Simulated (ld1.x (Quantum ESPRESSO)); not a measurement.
# Building the PAW potential for S (Wu–Cohen, scalar-relativistic).

The input file (ld1.x (Quantum ESPRESSO) 7.5):

```
&input
   title='S', zed=16., rel=1, dft='WC', iswitch=3,
   config='[Ne] 3s1 3p5 3d-2',
   nld=3, rlderiv=1.55, eminld=-3.0, emaxld=5.0, deld=0.02
 /
 &inputp
   pseudotype=3, lpaw=.true., tm=.true., lloc=-1, rcloc=0.85,
   nlcc=.false.,
   which_augfun='PSQ', rmatch_augfun=0.85,
   file_pseudopw='S.UPF', file_wfcaegen='ae.wfc', file_wfcncgen='nc.wfc', file_beta='beta', file_chi='chi', file_wfcusgen='us.wfc'
 /
6
3S  1  0   1.00   0.00  1.10  1.40  0.0
3S  1  0   0.00   1.85  1.10  1.40  0.0
3P  2  1   5.00   0.00  0.95  1.25  0.0
3P  2  1   0.00   0.05  0.95  1.25  0.0
3D  3  2  -2.00   0.45  1.00  1.10  0.0
3D  3  2  -2.00   1.15  1.00  1.10  0.0
 &test
   configts(1)='3s1 3p5'
 /
```

Command:

```bash
ld1.x < S.in > S.out
```

Resulting log (shortened: banner, matrices, multipoles, cross overlaps and the repeated all-electron block are left out):

```
Program LD1 v.7.5
     --------------------------- All-electron run ----------------------------

     S
     scalar relativistic calculation

     atomic number is 16.00
     dft =WC   lsd =0 sic =0 latt =0  beta=0.20 tr2=1.0E-14
     Exchange-correlation= WC
                           (   1   4  11   4   0   0   0)
     mesh =1151 r(mesh) =  99.72449 a.u. xmin = -7.00 dx = 0.01250
     1 Ry =  13.60569312 eV, c = 137.03599908

     n l     nl                  e(Ry)          e(Ha)          e(eV)
     1 0     1S 1( 2.00)      -176.8346       -88.4173     -2405.9568
     2 0     2S 1( 2.00)       -15.6416        -7.8208      -212.8151
     2 1     2P 1( 6.00)       -11.6060        -5.8030      -157.9083
     3 0     3S 1( 1.00)        -1.3145        -0.6573       -17.8847
     3 1     3P 1( 5.00)        -0.5537        -0.2769        -7.5339

     final scf error:  8.4E-15 reached in  25 iterations

     Etot =    -796.810985 Ry,    -398.405493 Ha,  -10841.165745 eV

     Ekin =     799.830547 Ry,     399.915273 Ha,   10882.248966 eV
     Encl =   -1899.625174 Ry,    -949.812587 Ha,  -25845.717172 eV
     Eh   =     353.280596 Ry,     176.640298 Ha,    4806.627371 eV
     Exc  =     -50.296953 Ry,     -25.148477 Ha,    -684.324911 eV

     normalization and overlap integrals

     s(1S/1S) =  1.000000  <r> =   0.0969  <r2> =    0.0126  r(max) =   0.0633
     s(2S/2S) =  1.000000  <r> =   0.4795  <r2> =    0.2736  r(max) =   0.3877
     s(2P/2P) =  1.000000  <r> =   0.4426  <r2> =    0.2450  r(max) =   0.3254
     s(3S/3S) =  1.000000  <r> =   1.6810  <r2> =    3.2872  r(max) =   1.4048
     s(3P/3P) =  1.000000  <r> =   2.0313  <r2> =    4.9571  r(max) =   1.5919

     ------------------------ End of All-electron run ------------------------

     --------------------- Generating PAW atomic setup --------------------

      Generating local potential from pseudized AE potential:
      Matching radius rcloc =   0.8500

      Local pseudo, rcloc= 0.841 Estimated cut-off energy=    33.97 Ry

      Computing core charge for PAW:

       r > 0.88 : true rho core
       r < 0.88 : rho core = a sin(br)/r    a=   5.53  b=   3.06

      Integrated core pseudo-charge :   2.05
      Wfc-us  3S rcutus= 1.387  Estimated cut-off energy=    22.98 Ry
      Wfc-us  3S rcutus= 1.387  Estimated cut-off energy=    28.81 Ry
      Wfc-us  3P rcutus= 1.255  Estimated cut-off energy=    45.51 Ry
      Wfc-us  3P rcutus= 1.255  Estimated cut-off energy=    46.30 Ry
      Wfc-us  3D rcutus= 1.108  Estimated cut-off energy=    86.67 Ry
      Wfc-us  3D rcutus= 1.108  Estimated cut-off energy=    87.64 Ry

     Required augmentation: PSQ   radius:    0.850000

     Q pseudized with Bessel functions
     Expected ecutrho=     496.3311 due to l1=  2   l2=  2

     Estimated PAW energy =  -64.691533 Ryd

     ------------------- End of pseudopotential generation -------------------

     Computing logarithmic derivative in   1.54293
     Computing logarithmic derivative in   1.54293
     Computing the partial wave expansion
     R is outside the sphere for l=    0 j= 0.00
     R is outside the sphere for l=    0 j= 0.00
     R is outside the sphere for l=    1 j= 0.00
     R is outside the sphere for l=    1 j= 0.00
     R is outside the sphere for l=    2 j= 0.00
     R is outside the sphere for l=    2 j= 0.00

     ---------------------- Testing the pseudopotential ----------------------

     S
     scalar relativistic calculation

     atomic number is 16.00   valence charge is  6.00
     dft = SLA  PW   WCX  PBC   lsd =0 sic =0 latt =0  beta=0.20 tr2=1.0E-14
     mesh =1151 r(mesh) =  99.72449 xmin = -7.00 dx = 0.01250

     n l     nl             e AE (Ry)        e PS (Ry)    De AE-PS (Ry)
     1 0     3S   1( 1.00)       -1.31450       -1.31394       -0.00056
     2 1     3P   1( 5.00)       -0.55373       -0.55341       -0.00032

     eps = 2.4E-16  iter = 91

     Etot =    -796.810985 Ry,    -398.405493 Ha,  -10841.165745 eV
     Etotps =   -64.691918 Ry,     -32.345959 Ha,    -880.178380 eV

     Ekin =      25.277920 Ry,      12.638960 Ha,     343.923619 eV
     Encl =     -56.286907 Ry,     -28.143453 Ha,    -765.822379 eV
     Ehrt =      16.593942 Ry,       8.296971 Ha,     225.772089 eV
     Ecxc =     -50.276873 Ry,     -25.138437 Ha,    -684.051709 eV

     ---------------------- End of pseudopotential test ----------------------
```

Generation and configuration tests took about 1.4 s on one core of a shared server CPU.
